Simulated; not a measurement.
Input:

Input:
```yaml
crystal:
  periodic: [false, false, false]
  atoms:
    - {symbol: O, position_ang: [0.02270856, 0.01175974, -1.23021290]}
    - {symbol: N, position_ang: [-0.00000000, 0.00000000, 0.00000000]}
    - {symbol: O, position_ang: [1.01027074, 0.29639100, 0.63685411]}
    - {symbol: O, position_ang: [-1.03297929, -0.30815073, 0.59335878]}
basis:
  gaussian:
    orbitals: STO-3G
magnetization: {spin_polarized: true, initial_magnetization: 1}
correlation: {method: fci, electrons: outside_noble_gas}
```

### Question
What final total energy does it print?

### Answer
-275.26191 Eh (FCI/STO-3G for the NO3 radical, with the four 1s core orbitals frozen). The basis has 20 functions.

The lowest unrestricted Hartree–Fock determinant found is spin-contaminated, with <S^2> of 1.55. The FCI state is not: it is a pure doublet, with <S^2> of 0.75.
